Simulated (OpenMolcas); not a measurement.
## Cm3+: effect of the basis set

* Program: OpenMolcas
* Method: SS-CASPT2, IPEA 0.25 Eh, imaginary shift 0.1 Eh (closed shells correlated: 6s 6p)
* Active space: 7 electrons in 7 orbitals (5f)
* State averaging: 2S+1 = 8 odd, 1 root; 2S+1 = 6 odd, 48 roots; 2S+1 = 4 odd, 215 roots kept (CI in the orbitals of an earlier block, 137 in the spin-orbit step); 2S+1 = 2 odd, 175 roots kept (CI in the orbitals of an earlier block, 113 in the spin-orbit step)
* Spin-orbit coupling: state interaction with AMFI integrals over the reference wave functions, term energies averaged over their components

A. ANO-RCC-VDZP [8s7p5d3f1g], DKH2, point nucleus; CASPT2 step of the order of 100 core-seconds
B. ANO-RCC-VTZP [9s8p6d4f2g1h], DKH2, point nucleus; CASPT2 step of the order of 3 core-minutes
C. ANO-RCC-VQZP [10s9p7d5f3g2h], DKH2, point nucleus; CASPT2 step of the order of 12 core-minutes

Energies in eV above 5f7 8S* 7/2.

```json
{"Level": "5f7 8S* 7/2", "A": "0.0000", "B": "0.0000", "C": "0.0000"}
{"Level": "5f7 6P* 5/2 [54 %]", "A": "2.969", "B": "2.890", "C": "2.857"}
{"Level": "5f7 6P* 3/2 [71 %]", "A": "3.270", "B": "3.196", "C": "3.165"}
{"Level": "5f7 6I* 7/2 [51 %]", "A": "3.329", "B": "3.238", "C": "3.203"}
{"Level": "5f7 6I* 17/2", "A": "3.781", "B": "3.687", "C": "3.658"}
{"Level": "5f7 6I* 11/2", "A": "3.814", "B": "3.717", "C": "3.689"}
{"Level": "5f7 6D* 9/2 [50 %]", "A": "3.880", "B": "3.771", "C": "3.743"}
{"Level": "5f7 6I* 13/2", "A": "3.935", "B": "3.839", "C": "3.812"}
{"Level": "5f7 6I* 15/2", "A": "3.978", "B": "3.883", "C": "3.858"}
{"Level": "5f7 6D* 7/2 [52 %]", "A": "4.200", "B": "4.089", "C": "4.056"}
{"Level": "5f7 6D* 3/2 [63 %]", "A": "4.484", "B": "4.373", "C": "4.347"}
{"Level": "5f7 6D* 1/2", "A": "4.489", "B": "4.377", "C": "4.355"}
{"Level": "5f7 6G* 13/2", "A": "5.566", "B": "5.381", "C": "5.351"}
{"Level": "5f7 6F* 1/2 [52 %]", "A": "5.589", "B": "5.450", "C": "5.409"}
{"Level": "5f7 6F* 3/2 [50 %]", "A": "6.267", "B": "6.116", "C": "6.078"}
{"Level": "5f7 4N* 23/2 [72 %]", "A": "6.299", "B": "6.173", "C": "6.134"}
```

Among A to C the level of the table that moves most is 5f7 6G* 13/2, by 1700 cm-1 (lowest in C, highest in A). Moves below CASPT2's spread within the term are not significant.

Term energies are means over components that CASPT2 splits; among the terms shown or strongly mixed into the levels shown the widest spread is 270 cm-1 (5f7 4N*, B). High states are left out of the spin-orbit mixing, so the order of close 5f levels may be wrong. Terms from blocks run as CI alone lack orbitals of their own. The basis is small and was not contracted for so high a charge (holds for A). The CASPT2 spread within a term exceeds the gap to the next term for 5f7 4H*(1) and 5f7 6H*, so the order of their levels is uncertain (holds for C). Levels of configurations outside the active space are missing. The table leaves out levels that lie high or whose names do not pair safely across all columns.

A share in square brackets marks a mixed level and gives the weight of the term that names it, the lowest over the columns. A number in round brackets counts repeated terms of one configuration in the order of the reference energies. * marks odd parity.

Hardware for the timed runs behind this: one thread of Intel Xeon 6975P-C (Granite Rapids), where recorded. Some hosts were shared with other jobs.
